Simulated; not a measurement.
dilithium (Li2), singlet, at a GFN2-xTB geometry (such geometries of metal compounds can be far from the true shape).

Input for the program:
Input:
```yaml
crystal:
  periodic: [false, false, false]
  atoms:
    - {symbol: Li, position_ang: [-0.00000000, -0.00000000, -1.14955939]}
    - {symbol: Li, position_ang: [0.00000000, 0.00000000, 1.14955939]}
basis:
  gaussian:
    orbitals: cc-pVDZ
hamiltonian:
  xc: b3lyp
```

**Question.** Give the number of basis functions at the level B3LYP/cc-pVDZ.

**Answer.** 28

**Question.** What total energy does B3LYP/cc-pVDZ give?

**Answer.** -15.009489 Ha
